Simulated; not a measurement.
Ideal-gas functions of C₂H₃AlOS (`[OH][AlH][C]#CS`) at 400 K and 1 bar, from a frequency run at PBE0-D4/def2-TZVP.

Molar mass 102.09 g/mol, point group Cs (symmetry number 1), electronic degeneracy 1, moments of inertia 27.118, 536.436, 563.554 u Å². Harmonic wavenumbers (cm⁻¹, unscaled): 76, 94, 134, 221, 372, 377, 413, 418, 509, 614, 687, 847, 899, 977, 1991, 2178, 2670, 3960.

Use S(trans) = R[1.5 ln M + 2.5 ln T − 1.1517]; rotational temperatures θ = 24.2544 K / I; S(rot) = R[ln(√π/σ · √(T³/θAθBθC)) + 1.5]; for each mode x = 1.438777 ν̃/T, S = R[x/(eˣ − 1) − ln(1 − e⁻ˣ)] and H = RT x/(eˣ − 1); 1 cm⁻¹ = 0.0119627 kJ/mol; R = 8.31446 J/(mol·K).

By hand: the entropy, in J/(mol·K).

Translation 172.7. Rotation: θ = 0.8944, 0.0452, 0.043 K, giving 118.4. Vibration, mode by mode: 19.12, 17.37, 14.46, 10.44, 6.49, 6.39, 5.75, 5.67, 4.36, 3.23, 2.63, 1.67, 1.44, 1.15, 0.05, 0.03, 0.01, 0.00, in all 100.2. Electronic 0.0. Sum 391.3 J/(mol·K).

By hand: H − E and G − E in kJ/mol, counted from the electronic energy.

Zero-point energy ½ × 17437 × 0.0119627 = 104.3; thermal vibration 20.6; translation, rotation and pV give 4 RT = 13.3. H − E = 138.2 kJ/mol, and G − E = 138.2 − 400 × 391.3/1000 = -18.3 kJ/mol.

Vibration gives 26 % of the entropy, 51.0 J/(mol·K) of it from the modes under 150 cm⁻¹: soft modes count most, and the harmonic formula is weakest for them. The sum counts one conformer and one mirror image; others add a mixing term.

Wall times of runs on this molecule (8 atoms): PBE0-D4/def2-TZVP relaxation, 36 s; PBE0-D4/def2-TZVP vibrational analysis, 2.7 min. They ran on 2 threads of Arm Neoverse V1. The hosts were shared, and the program was a development build.
